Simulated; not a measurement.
Geometry (Å), basis def2-SVPD:
```xyz
3

Be    -0.40050    -0.18243     0.08419
H      1.01339     0.07643     0.21700
H      0.58860     0.65329    -0.55378
```

Output of a run of the program:

```
WARN dft: RAYON_NUM_THREADS=1 ignored (pool sized by the plan → 1); use --threads N
Functional definition: HF
integrals: 0.01 GiB planned
314 factors; integrals over basis functions are off by at most 1.0e-3 eV
mean field: 0.05 GiB planned
mean field evaluation 1: about -424.5266 eV, gradient 6.9e0 eV
mean field evaluation 2: about -424.5584 eV, gradient 6.9e0 eV
mean field evaluation 4: about -425.5671 eV, gradient 9.6e-1 eV
mean field evaluation 8: about -425.5912 eV, gradient 2.6e-4 eV
mean field evaluation 16: about -425.5867 eV, gradient 4.4e-1 eV
mean field evaluation 32: about -422.9288 eV, gradient 3.6e-1 eV
mean field evaluation 64: about -423.4062 eV, gradient 3.4e-1 eV
mean field -425.59121945 eV, -15.6401888387 hartree, gradient 3.1e-6 eV, S^2 2.003463; 2 other end points of the search recorded, 0 dependent functions left out
determinant -425.59121945 eV, -15.6401888387 hartree, with singles and doubles -426.98688030 eV, -15.6914784288 hartree
determinant -423.52588248 eV, -15.5642891049 hartree, with singles and doubles -424.97304868 eV, -15.6174714819 hartree
determinant -422.93236789 eV, -15.5424778459 hartree, with singles and doubles -424.37633459 eV, -15.5955426438 hartree
1 core orbitals not correlated
reference -425.59121945 eV, -15.6401888387 hartree; 3, 1 occupied and 24, 26 virtual orbitals, 314 factors
densities: 0.06 GiB planned
second order -1.05185050 eV of doubles, -0.00000000 eV of singles
coupled cluster: 0.06 GiB planned
cycle   1  -1.38478019 eV  change   -8.5e-2 eV  update   1.5e-2
cycle   2  -1.39080442 eV  change   -6.0e-3 eV  update   5.6e-3
cycle   3  -1.39396358 eV  change   -3.2e-3 eV  update   1.7e-3
cycle   4  -1.39426443 eV  change   -3.0e-4 eV  update   4.6e-4
cycle   5  -1.39429398 eV  change   -3.0e-5 eV  update   1.4e-4
cycle   6  -1.39431638 eV  change   -2.2e-5 eV  update   4.2e-5
cycle   7  -1.39431979 eV  change   -3.4e-6 eV  update   1.3e-5
cycle   8  -1.39431877 eV  change    1.0e-6 eV  update   3.4e-6
cycle   9  -1.39431868 eV  change    9.6e-8 eV  update   1.0e-6
perturbative correction -0.01958646 eV, -0.0007197892 hartree
the calculation of the forces begins
Total energy: -427.00512459 eV, -15.6921488942 hartree
Atom 0 at    -0.400498    -0.182428     0.084194 Å, force    -0.032377    -0.014748     0.006806 eV/Å
Atom 1 at     1.013394     0.076427     0.217000 Å, force    -0.057706     0.107720    -0.137482 eV/Å
Atom 2 at     0.588598     0.653285    -0.553777 Å, force     0.090083    -0.092972     0.130676 eV/Å
Dipole moment:     0.197913     0.090150    -0.041606 e Å
```

Q: Write an input that produces this run.

A: This is not unique; one that fits is 
Input:
```yaml
crystal:
  periodic: [false, false, false]
  atoms:
    - {symbol: Be, position_ang: [-0.40049805, -0.18242811, 0.08419416]}
    - {symbol: H, position_ang: [1.01339414, 0.07642723, 0.21699993]}
    - {symbol: H, position_ang: [0.58859805, 0.65328523, -0.55377658]}
basis:
  gaussian:
    orbitals: def2-SVPD
magnetization: {spin_polarized: true, initial_magnetization: 2}
correlation: {method: ccsd_t, electrons: outside_noble_gas}
output: {forces: true}
```
